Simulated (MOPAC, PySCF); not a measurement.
Energy landscape of CF3 (anion, charge -1), singlet: umbrella (inversion) coordinate, bond length relaxed. Scanned: angle between the C-F bonds and the threefold axis (90 = planar). Other coordinates (C-F bond length) were minimised at PBE0/def2-TZVP. Each profile is relative to its own lowest point.

```tsv
a / °	A	B	C
102	68.1	43.5	38.4
105	46.6	28.6	25.3
108	28.6	15.8	14.1
111	14.5	6.3	5.8
114	4.7	0.8	0.9
117	0.0	0.0	0.0
120	0.8	5.0	4.0
123	7.8	16.7	13.7
126	21.6	36.7	30.2
129	42.9	66.4	54.6
132	72.3	107.6	88.4
```

Energies in mEh.

Question: Which curve belongs to which method? The methods are PBE/aug-cc-pVDZ run with PySCF 2.14.0; PM3, restricted, heats of formation (MOPAC); PM7, restricted, heats of formation (MOPAC).

Answer: A is PBE; B is PM3; C is PM7.

The scan ran from 90.0 to 132.0; beyond the range shown the relaxed coordinates jump or full CI changes its symmetry label.
